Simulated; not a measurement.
Species: Ra III. Configuration: [Xe] 4f14 5d10 6p6 6d2 (not the ground configuration). Calculated with a radial shooting solver on a logarithmic mesh with Libxc functionals: scalar-relativistic Kohn-Sham, BLYP, spin-unpolarised, spherical densities, finite nucleus; Fermi nuclear charge, rms radius 5.7211 fm.

Unscreened Slater integrals over Kohn-Sham orbitals (eV).

integral,value
"F0(6d,6d)",8.4230
"F2(6d,6d)",4.5265
"F4(6d,6d)",3.0416
"F0(6d,6p)",9.7446
"F2(6d,6p)",4.6366
"G1(6d,6p)",4.9181
"G3(6d,6p)",3.1118
"F0(6d,5d)",10.756
"F2(6d,5d)",2.4114
"F4(6d,5d)",1.0392
"G0(6d,5d)",0.45422
"G2(6d,5d)",0.59383
"G4(6d,5d)",0.50566
"F0(6d,5p)",10.919
"F2(6d,5p)",2.0127
"G1(6d,5p)",0.76630
"G3(6d,5p)",0.58198
"F0(6p,6p)",12.397
"F2(6p,6p)",6.7999
"F0(6p,5d)",15.070
"F2(6p,5d)",5.1142
"G1(6p,5d)",1.6329
"G3(6p,5d)",1.5279
"F0(6p,5p)",15.437
"F2(6p,5p)",4.3102
"G0(6p,5p)",0.75150
"G2(6p,5p)",1.0359
"F0(5d,5d)",24.762
"F2(5d,5d)",13.140
"F4(5d,5d)",8.9169
"F0(5d,5p)",26.823
"F2(5d,5p)",13.959
"G1(5d,5p)",17.314
"G3(5d,5p)",10.894
"F0(5p,5p)",29.646
"F2(5p,5p)",16.025

Derived for the open shells (J is the average intra-shell exchange parameter used in DFT+U). 6d: Racah B = F2/49 - 5 F4/441 = 0.05789 eV, C = 35 F4/441 = 0.2414 eV, C/B = 4.17, F4/F2 = 0.672, J = (F2 + F4)/14 = 0.5406 eV.

The run behind this took 0.2 s of wall time on one thread (processor not recorded).
